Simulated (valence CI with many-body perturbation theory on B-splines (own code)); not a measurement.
Values are calculated unless marked as measured or tabulated.
# A CI+MBPT run for Db

The program does CI of the valence electrons with many-body perturbation theory for a frozen closed Dirac-Fock core.

Command, and the settings that its task file holds:

```sh
python run_cv.py task.json out
```

```
atom Db  Z=105  mass_number=268  rms_radius_fm=5.9599
core [Rn] 5f14 6d1
valence 6d3 7s2
avg = 1
basis = S
breit = 1
cap = 10000
capref = 1200
cscale = 1
de = 0.0
dress = 0
eps = 2e-08
extrap = 1
h = 0.27
hh = 1
l2 = 3
lcore = 6
maxit = 60
n2 = 5
natural = 1
nlev = 20
nno = [3, 3, 3, 3, 1]
nroot = 26
nsp = [3, 3, 2, 2, 0]
pt2 = 1
qed = 1
rpa = 1
s1 = 1
s2 = 1
s3 = 1
screen = 1
tol = 2e-05
whole = 1
```

**Question.** What became of the run, and why?

**Answer.** It gave no result: the perturbation theory needs a core of closed shells. The program said: "the core must hold closed shells only".
